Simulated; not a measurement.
Reaction (cleavage of the Si–Al bond): `CO[SiH2][AlH][CH3]` + `CO[SiH2]S` → `CO[SiH2]S[SiH2]OC` + `[CH3][AlH2]`

Computed with an electronic-structure code on PBE0-D4/def2-TZVP structures; ΔE is electronic, products minus reactants. CCSD(T)/CBS adds triple-zeta CCSD(T) − MP2 to the extrapolated MP2 energy (def2 sets, frozen cores). This one scheme is used for every species. DFT in def2-TZVPP. B3LYP here is the variant with VWN-RPA as its local correlation; programs differ in this. Each species was taken in one conformer, which may not be the lowest.

`CO[SiH2][AlH][CH3]`:

```xyz
14

C     1.379    0.166    1.640
O     0.017    0.398    1.892
Si   -0.920    1.251    0.819
Al   -1.099    0.148   -1.389
C    -0.166   -1.528   -1.771
H     1.538   -0.338    0.677
H     1.773   -0.478    2.429
H     1.955    1.100    1.638
H    -0.375    2.643    0.682
H    -2.245    1.379    1.489
H    -1.985    0.834   -2.525
H    -0.704   -2.147   -2.494
H     0.017   -2.122   -0.872
H     0.814   -1.307   -2.213
```

`CO[SiH2]S`:

Z-matrix (Å, degrees):
```
C
O 1 1.410
H 1 1.091 2 108.1
H 1 1.096 2 111.7 3 119.3
H 1 1.095 2 111.3 3 -119.1
Si 2 1.639 1 122.6 3 -170.3
S 6 2.120 2 109.8 1 171.1
H 6 1.488 2 108.6 1 49.0
H 6 1.485 2 111.9 1 -72.6
H 7 1.344 6 94.3 2 -69.2
```

`CO[SiH2]S[SiH2]OC`:

Cartesian coordinates in Å:
```
C -1.846 0.889 1.131
O -1.238 -0.262 0.589
Si -0.182 -1.196 1.429
S 0.773 -2.511 0.070
Si 0.861 -1.293 -1.694
O 1.751 0.068 -1.550
C 1.315 1.286 -0.993
H -2.616 0.622 1.862
H -1.112 1.542 1.618
H -2.318 1.441 0.317
H 0.791 -0.300 2.113
H -0.861 -2.033 2.451
H -0.511 -0.951 -2.139
H 1.567 -2.158 -2.663
H 1.438 1.282 0.094
H 0.263 1.484 -1.226
H 1.925 2.089 -1.409
```

`[CH3][AlH2]`:

Cartesian coordinates in Å:
```
C 0.891 -0.082 -0.034
Al -1.051 0.100 0.008
H 1.386 0.797 -0.453
H 1.270 -0.201 0.988
H 1.216 -0.964 -0.592
H -1.727 1.534 0.132
H -1.986 -1.185 -0.048
```

(1) Is it downhill or uphill in electronic energy at CCSD(T)/CBS, and by how much? (Best estimate.)

(2) What do these levels give: PBE-D4, PBE0-D4, B3LYP-D4, ωB97X-V, B2PLYP, PBE, PBE0, B3LYP, HF/def2-TZVPP, SCS-MP2/def2-TZVPP, MP2/CBS(def2), CCSD/CBS(def2)? (Estimate.)

Largest T1 diagnostic among the species: 0.012.

## Answers

(1) Computed: Downhill: ΔE = -83.0 kJ/mol.

(2) The calculation gave: PBE-D4 -70.4, PBE0-D4 -75.7, B3LYP-D4 -83.5, ωB97X-V -81.9, B2PLYP -78.7, PBE -61.1, PBE0 -67.4, B3LYP -68.9, HF/def2-TZVPP -80.8, SCS-MP2/def2-TZVPP -88.1, MP2/CBS(def2) -95.8, CCSD/CBS(def2) -81.4 kJ/mol.

From PBE to PBE0 (25 % exact exchange), in def2-TZVPP and without D4, ΔE moves by −6.3 kJ/mol. The D4 term adds −14.5 kJ/mol with B3LYP and −8.3 kJ/mol with PBE0; it sums over pairs of atoms, weighted by their polarisabilities, and B3LYP, whose exchange is more repulsive, gets the larger term.

Wall times of runs on species here (7 to 17 atoms): PBE-D4/def2-TZVPP single point (4 runs), 1.3 to 5.5 s each on 2 to 4 threads, plus one NVIDIA H100 GPU for one of the runs; B3LYP-D4/def2-TZVPP single point (4 runs), 1.7 to 8 s each on 2 to 4 threads, plus one NVIDIA H100 GPU for one of the runs; CCSD(T)/def2-TZVPP single point (4 runs), 2 s to 17 min each on 2 to 4 threads, plus one NVIDIA H100 GPU for 2 of the runs; PBE0-D4/def2-TZVP relaxation (4 runs), 4.3 s to 2.8 min each on 2 to 4 threads, plus one NVIDIA H100 GPU for 2 of the runs. They ran on AMD EPYC 7R13 or Arm Neoverse V1 (where recorded). Some hosts and some GPUs were shared, so the times are rough. The program was a development build.
